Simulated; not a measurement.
Relaxation of C2H9FSi2 (intended: SMILES CC[Si@@H](F)[SiH3]; force-field geometry of the drawing). Method: B3LYP (VWN5)/def2-TZVP, restricted.

Input:
```yaml
crystal:
  periodic: [false, false, false]
  atoms:
    - { symbol: C, position_ang: [1.3702, -1.0897, 0.5868] }
    - { symbol: C, position_ang: [0.9487, -0.5222, -0.7625] }
    - { symbol: Si, position_ang: [-0.0508, 1.0506, -0.556] }
    - { symbol: F, position_ang: [-0.3566, 1.7179, -2.0738] }
    - { symbol: Si, position_ang: [-1.9943, 0.6006, 0.4506] }
    - { symbol: H, position_ang: [1.9792, -2.0045, 0.429] }
    - { symbol: H, position_ang: [0.4781, -1.3606, 1.1902] }
    - { symbol: H, position_ang: [1.982, -0.3488, 1.1444] }
    - { symbol: H, position_ang: [1.8527, -0.292, -1.3645] }
    - { symbol: H, position_ang: [0.3361, -1.2702, -1.3084] }
    - { symbol: H, position_ang: [0.7104, 2.0137, 0.2533] }
    - { symbol: H, position_ang: [-1.7361, 0.0542, 1.791] }
    - { symbol: H, position_ang: [-2.782, 1.8366, 0.5672] }
    - { symbol: H, position_ang: [-2.7375, -0.3856, -0.3473] }
basis:
  gaussian: { orbitals: def2-TZVP }
hamiltonian:
  xc: b3lyp5
magnetization:
  spin_polarized: false
relax:
  f_tol: 0.004
  max_steps: 150
  escape_saddle: false
```

Output:

```
[...]
reference -20692.81142844 eV, -760.4467939039 hartree; 29, 29 occupied and 192, 192 virtual orbitals, 1434 factors
relax step   3: F+E_penalty+E_count = -20692.81111492 eV  Δ(F+E_penalty+E_count) = -3.441e-2 eV  max|allowed force component| = 3.560e-1 eV/Å  Δτ_max = 0.0487 Å  (30 SCF iters, accepted)
these checks for a lower state are left out or cut short: starts, cluster_reference, orbital_swaps, neighbouring_geometries, increment
integrals: 0.16 GiB planned
1434 factors; their error is unknown
mean field: 1.38 GiB planned
mean field -20692.81558465 eV, -760.4469466416 hartree, gradient 9.0e-6 eV, S^2 0.000000; 0 other end points of the search recorded, 0 dependent functions left out
the calculation of the forces begins
reference -20692.81589846 eV, -760.4469581739 hartree; 29, 29 occupied and 192, 192 virtual orbitals, 1434 factors
relax step   4: F+E_penalty+E_count = -20692.81558465 eV  Δ(F+E_penalty+E_count) = -4.470e-3 eV  max|allowed force component| = 6.708e-2 eV/Å  Δτ_max = 0.0417 Å  (31 SCF iters, accepted)
these checks for a lower state are left out or cut short: starts, cluster_reference, orbital_swaps, neighbouring_geometries, increment
integrals: 0.16 GiB planned
1434 factors; their error is unknown
mean field: 1.37 GiB planned
mean field -20692.81633887 eV, -760.4469743587 hartree, gradient 9.0e-6 eV, S^2 0.000000; 0 other end points of the search recorded, 0 dependent functions left out
the calculation of the forces begins
reference -20692.81665253 eV, -760.4469858857 hartree; 29, 29 occupied and 192, 192 virtual orbitals, 1434 factors
relax step   5: F+E_penalty+E_count = -20692.81633887 eV  Δ(F+E_penalty+E_count) = -7.542e-4 eV  max|allowed force component| = 3.532e-2 eV/Å  Δτ_max = 0.0115 Å  (32 SCF iters, accepted)
these checks for a lower state are left out or cut short: starts, cluster_reference, orbital_swaps, neighbouring_geometries, increment
integrals: 0.16 GiB planned
1434 factors; their error is unknown
mean field: 1.37 GiB planned
mean field -20692.81657459 eV, -760.4469830213 hartree, gradient 9.0e-6 eV, S^2 0.000000; 0 other end points of the search recorded, 0 dependent functions left out
the calculation of the forces begins
reference -20692.81688803 eV, -760.4469945399 hartree; 29, 29 occupied and 192, 192 virtual orbitals, 1434 factors
relax step   6: F+E_penalty+E_count = -20692.81657459 eV  Δ(F+E_penalty+E_count) = -2.357e-4 eV  max|allowed force component| = 4.857e-2 eV/Å  Δτ_max = 0.0179 Å  (31 SCF iters, accepted)
these checks for a lower state are left out or cut short: starts, cluster_reference, orbital_swaps, neighbouring_geometries, increment
integrals: 0.16 GiB planned
1434 factors; their error is unknown
mean field: 1.37 GiB planned
mean field -20692.81679064 eV, -760.4469909611 hartree, gradient 9.0e-6 eV, S^2 0.000000; 0 other end points of the search recorded, 0 dependent functions left out
the calculation of the forces begins
reference -20692.81710411 eV, -760.4470024808 hartree; 29, 29 occupied and 192, 192 virtual orbitals, 1434 factors
relax step   7: F+E_penalty+E_count = -20692.81679064 eV  Δ(F+E_penalty+E_count) = -2.161e-4 eV  max|allowed force component| = 2.660e-2 eV/Å  Δτ_max = 0.0096 Å  (32 SCF iters, accepted)
these checks for a lower state are left out or cut short: starts, cluster_reference, orbital_swaps, neighbouring_geometries, increment
integrals: 0.16 GiB planned
1434 factors; their error is unknown
mean field: 1.37 GiB planned
mean field evaluation 64: about -20692.8169 eV, gradient 1.7e-4 eV
mean field -20692.81687571 eV, -760.4469940873 hartree, gradient 9.0e-6 eV, S^2 0.000000; 0 other end points of the search recorded, 0 dependent functions left out
the calculation of the forces begins
reference -20692.81718914 eV, -760.4470056058 hartree; 29, 29 occupied and 192, 192 virtual orbitals, 1434 factors
relax step   8: F+E_penalty+E_count = -20692.81687571 eV  Δ(F+E_penalty+E_count) = -8.507e-5 eV  max|allowed force component| = 8.752e-3 eV/Å  Δτ_max = 0.0131 Å  (32 SCF iters, accepted)
these checks for a lower state are left out or cut short: starts, cluster_reference, orbital_swaps, neighbouring_geometries, increment
integrals: 0.16 GiB planned
1434 factors; their error is unknown
mean field: 1.37 GiB planned
mean field -20692.81688713 eV, -760.4469945071 hartree, gradient 9.0e-6 eV, S^2 0.000000; 0 other end points of the search recorded, 0 dependent functions left out
the calculation of the forces begins
reference -20692.81720052 eV, -760.4470060238 hartree; 29, 29 occupied and 192, 192 virtual orbitals, 1434 factors
relax step   9: F+E_penalty+E_count = -20692.81688713 eV  Δ(F+E_penalty+E_count) = -1.143e-5 eV  max|allowed force component| = 4.381e-3 eV/Å  Δτ_max = 0.0041 Å  (32 SCF iters, accepted)
these checks for a lower state are left out or cut short: starts, cluster_reference, orbital_swaps, neighbouring_geometries, increment
integrals: 0.16 GiB planned
1434 factors; their error is unknown
mean field: 1.37 GiB planned
mean field -20692.81689737 eV, -760.4469948834 hartree, gradient 9.0e-6 eV, S^2 0.000000; 0 other end points of the search recorded, 0 dependent functions left out
the calculation of the forces begins
reference -20692.81721062 eV, -760.4470063949 hartree; 29, 29 occupied and 192, 192 virtual orbitals, 1434 factors
relax step  10: F+E_penalty+E_count = -20692.81689737 eV  Δ(F+E_penalty+E_count) = -1.024e-5 eV  max|allowed force component| = 3.618e-3 eV/Å  Δτ_max = 0.0080 Å  (32 SCF iters, accepted)
these checks for a lower state are left out or cut short: starts, cluster_reference, orbital_swaps, neighbouring_geometries, increment
integrals: 0.16 GiB planned
1434 factors; their error is unknown
mean field: 1.37 GiB planned
mean field -20692.81690031 eV, -760.4469949913 hartree, gradient 9.0e-6 eV, S^2 0.000000; 0 other end points of the search recorded, 0 dependent functions left out
the calculation of the forces begins
reference -20692.81721348 eV, -760.4470065002 hartree; 29, 29 occupied and 192, 192 virtual orbitals, 1434 factors
relax step  11: F+E_penalty+E_count = -20692.81690031 eV  Δ(F+E_penalty+E_count) = -2.935e-6 eV  max|allowed force component| = 5.575e-3 eV/Å  Δτ_max = 0.0043 Å  (32 SCF iters, accepted)
these checks for a lower state are left out or cut short: starts, cluster_reference, orbital_swaps, neighbouring_geometries, increment
integrals: 0.16 GiB planned
1434 factors; their error is unknown
mean field: 1.37 GiB planned
mean field -20692.81690368 eV, -760.4469951153 hartree, gradient 9.0e-6 eV, S^2 0.000000; 0 other end points of the search recorded, 0 dependent functions left out
the calculation of the forces begins
reference -20692.81721682 eV, -760.4470066230 hartree; 29, 29 occupied and 192, 192 virtual orbitals, 1434 factors
relax step  12: F+E_penalty+E_count = -20692.81690368 eV  Δ(F+E_penalty+E_count) = -3.376e-6 eV  max|allowed force component| = 3.220e-3 eV/Å  Δτ_max = 0.0024 Å  (33 SCF iters, accepted)
integrals: 0.16 GiB planned
1434 factors; their error is unknown
mean field: 1.37 GiB planned
mean field evaluation 96: about -20692.7733 eV, gradient 3.8e-1 eV
mean field -20692.81690368 eV, -760.4469951153 hartree, gradient 9.0e-6 eV, S^2 0.000000; 1 other end points of the search recorded, 0 dependent functions left out
the calculation of the forces begins
reference -20692.81721682 eV, -760.4470066230 hartree; 29, 29 occupied and 192, 192 virtual orbitals, 1434 factors
Total energy: -20692.81721682 eV, -760.4470066230 hartree
Atom 0 at     1.468166    -1.146707     0.565135 Å, force     0.000650    -0.001473     0.002176 eV/Å
Atom 1 at     0.999591    -0.524536    -0.759693 Å, force    -0.000405     0.003220    -0.000316 eV/Å
Atom 2 at    -0.040442     1.024658    -0.555630 Å, force     0.000455     0.001608    -0.000741 eV/Å
Atom 3 at    -0.312123     1.651359    -2.023800 Å, force    -0.000472    -0.000431     0.000773 eV/Å
Atom 4 at    -2.135710     0.659817     0.465499 Å, force    -0.003114    -0.002734     0.001676 eV/Å
Atom 5 at     2.097247    -2.021411     0.387867 Å, force    -0.000425     0.000163    -0.000430 eV/Å
Atom 6 at     0.626779    -1.471850     1.181428 Å, force    -0.000221     0.000150     0.000053 eV/Å
Atom 7 at     2.052998    -0.438698     1.157037 Å, force    -0.000110     0.000094    -0.000136 eV/Å
Atom 8 at     1.864498    -0.251301    -1.374072 Å, force     0.000289    -0.000784    -0.000193 eV/Å
Atom 9 at     0.432825    -1.256099    -1.343955 Å, force    -0.000438    -0.001074    -0.001083 eV/Å
Atom 10 at     0.727338     2.042418     0.209573 Å, force     0.000224     0.000259     0.000154 eV/Å
Atom 11 at    -1.944692     0.162386     1.852524 Å, force     0.001229     0.000253    -0.000025 eV/Å
Atom 12 at    -2.915036     1.921050     0.524852 Å, force     0.002000     0.001243    -0.001284 eV/Å
Atom 13 at    -2.921338    -0.351087    -0.286764 Å, force     0.000340    -0.000495    -0.000625 eV/Å
Dipole moment:     0.169373    -0.256669     0.197964 e Å
```

Vibrations at the relaxed geometry, end of the output:

```
Atom 6 at     0.626779    -1.471850     1.181428 Å, force    -0.000339     0.000136    -0.000006 eV/Å
Atom 7 at     2.052998    -0.438698     1.157037 Å, force    -0.000093     0.000033    -0.000150 eV/Å
Atom 8 at     1.864499    -0.251301    -1.374072 Å, force     0.000285    -0.000796    -0.000220 eV/Å
Atom 9 at     0.432825    -1.256099    -1.343955 Å, force    -0.000405    -0.001116    -0.001094 eV/Å
Atom 10 at     0.727338     2.042418     0.209573 Å, force     0.000242     0.000196     0.000200 eV/Å
Atom 11 at    -1.944692     0.162386     1.852524 Å, force     0.001275     0.000306    -0.000045 eV/Å
Atom 12 at    -2.915036     1.921050     0.524852 Å, force     0.002005     0.001223    -0.001270 eV/Å
Atom 13 at    -2.921338    -0.351087    -0.286764 Å, force     0.000393    -0.000493    -0.000576 eV/Å
Dipole moment:     0.169372    -0.256658     0.197958 e Å
Vibrations: 55.59 88.18 113.43 169.20 180.52 223.86 310.44 396.20 488.73 515.99 659.37 695.27 803.24 808.34 851.56 898.36 948.26 949.82 978.70 993.23 1022.63 1259.33 1268.61 1419.13 1455.78 1501.33 1507.46 2193.05 2207.79 2214.83 2222.52 3016.62 3026.54 3051.49 3084.40 3086.01 cm⁻¹, zero-point energy 2.768927 eV
```

Outcome: the intended bonds are there; minimum. Bonds are judged by distance (1.2 times the sum of covalent radii, 1.32 for bridging hydrogen, 1.5 where pieces are held stiffly; atoms across a flat four-ring of two O, N, S or halogen bridges, and doubly bridged s-block atoms, are not joined).
